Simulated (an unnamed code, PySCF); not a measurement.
Gas-phase reaction (SMILES): O[Si](O)(O)Cl + Cl (HCl) → O[Si](O)(Cl)Cl + O (H2O); hydrogen chloride cleaves one Si-O bond, a model of a ligand-exchange step.

Structures are relaxed separately at B3LYP-D3(BJ)/def2-TZVP in the unnamed code, one conformer each, not searched for the lowest. Correlated levels leave the core frozen unless marked. Spin-orbit coupling is left out. Non-relativistic. Basis-set limits of correlation are two-point, X^-3; Hartree-Fock from the larger set. The bracket is a focal-point correction in the basis named. Thermal terms are rigid-rotor harmonic-oscillator values from B3LYP-D3(BJ) frequencies (unnamed code or PySCF) at 298.15 K and 1 atm. 1 Eh = 627.5095 kcal/mol.

```tsv
species	E, RI-MP2/CBS(aug-cc-pV(T+d)Z,aug-cc-pV(Q+d)Z)+[CCSD(T)-MP2]/aug-cc-pV(T+d)Z (unnamed code) (Eh)	E, r2SCAN-D4/def2-TZVPD (unnamed code + dftd4) (Eh)	H - E (Eh)	G - E (Eh)
O[Si](O)(O)Cl	-976.40476	-977.36379	0.05273	0.01437
Cl (HCl)	-460.37874	-460.78611	0.01000	-0.01120
O[Si](O)(Cl)Cl	-1360.39942	-1361.72117	0.03995	0.00022
O (H2O)	-76.37791	-76.42298	0.02495	0.00353
```

Work out ΔE and ΔH, ΔG, ΔS and the equilibrium constant at 298.15 K at the first level, then ΔH at the second.


1. ΔE = [(-1360.39942) + (-76.37791)] - [(-976.40476) + (-460.37874)] = 0.00617 Eh = 3.9 kcal/mol at RI-MP2/CBS(aug-cc-pV(T+d)Z,aug-cc-pV(Q+d)Z)+[CCSD(T)-MP2]/aug-cc-pV(T+d)Z.
2. The terms H - E add up to 0.00217 Eh, so ΔH = (0.00617 + (0.00217))×627.5095 = 5.2 kcal/mol.
3. The terms G - E add up to 0.00058 Eh, so ΔG = 4.2 kcal/mol, and ΔS = (0.00217 - (0.00058))×627509.5/298.15 = 3.3 cal/(mol K).
4. log10 K = -ΔG/(RT ln 10) = -3.1, with RT ln 10 = 1.3642 kcal/mol.
5. At r2SCAN-D4/def2-TZVPD the same steps give ΔE = 3.6 and ΔH = 5.0 kcal/mol, a shift of -0.2 from the first level.
6. These values are not checked against measurement here, since the tables used lack a sound gas-phase enthalpy of formation for at least one species.
